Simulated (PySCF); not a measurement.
## Electron correlation in O⁺ (oxygen, charge +1)

[He] 2s1 2p4, high-spin 4P determinant (an excited configuration). Computed with PySCF 2.14 in aug-cc-pCVTZ-DK, with the spin-free X2C one-electron Hamiltonian (Gaussian nucleus). Frozen: nothing; 7 electrons correlated.

```csv
level,correlation energy (mhartree)
CCSD,-170.58
(T),-2.55
CCSD(T),-173.13
```

Diagnostics: T1 = 0.0058, D1 = 0.0160, largest double amplitude 0.054.

Task: Is a single reference adequate?

Result: Yes: T1 lies below 0.03 and no double amplitude reaches 0.07.

Run time: the PySCF run behind this took 4.9 s on one thread of Arm Neoverse V2. The host was shared with other jobs, which can slow a run. Work shared with other runs, such as the integrals, isn't counted.
